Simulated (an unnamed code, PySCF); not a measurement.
Breaking the Si1–H2 bond in H2OSi (SMILES O[SiH]) (multiplicity 1 held, fragments rigid). Energies count from the point at 1.545 Å.
Geometry at that point (charge 0, multiplicity 1):
```xyz
4

Si    -0.378    -0.335     0.394
H     -1.537    -0.168    -0.614
O      0.783     0.496    -0.450
H      0.564     0.885    -1.304
```

R- and RO- levels are restricted; in cc, def2 and unpolarised 6-31G sets they are followed outwards from rest. U- levels take the lowest unrestricted solution at each point, which mixes spins at long bonds. Active spaces are followed from a long bond inwards. Levels need not reach the same state.

Cores are frozen in the correlated methods. Rows in 6-31G* carry no dispersion term and start afresh at each structure (6-31G* with six Cartesian d functions).

Run with the unnamed code (Gaussian basis) for Hartree–Fock, density functionals and correlated methods; PySCF for 6-31G* rows. Values without a source in brackets are computed.

```
level                                    energy at R = 4.946 Å (kcal/mol)
---------------------------------------  --------------------------------
U-HF/cc-pV(T+d)Z                                                    57.74
R-B3LYP/6-31G*                                                     105.99
U-B3LYP/6-31G*                                                      75.70
U-B3LYP/cc-pV(T+d)Z                                                 76.69
R-SCS-MP2/cc-pV(T+d)Z                                              106.25
U-SCS-MP2/cc-pV(T+d)Z                                                   ?
R-CCSD/cc-pV(T+d)Z                                                  87.96
FIC-MRCISD on CASSCF(2,2)/cc-pV(T+d)Z                               76.17
FIC-MRCISD+Q on CASSCF(2,2)/cc-pV(T+d)Z                             77.01
```

At this length R-CCSD, like the other restricted levels, ends too high: that is a failure of the method on a closed-shell reference, not the bond's true energy.

Problem. Fill in the missing entries.

Solution. 
- U-SCS-MP2/cc-pV(T+d)Z, energy at R = 4.946 Å (kcal/mol): 73.83

Doubts at one or more of the structures used: a spin-contaminated determinant (U-HF/cc-pV(T+d)Z, U-B3LYP/6-31G*, U-B3LYP/cc-pV(T+d)Z, U-SCS-MP2/cc-pV(T+d)Z); a restricted determinant that unrestricted orbitals would lower (R-B3LYP/6-31G*, R-SCS-MP2/cc-pV(T+d)Z, R-CCSD/cc-pV(T+d)Z); other coupled-cluster roots lie near (R-CCSD/cc-pV(T+d)Z); T1 above 0.05 (R-CCSD/cc-pV(T+d)Z).

The unnamed code is an electronic-structure program.
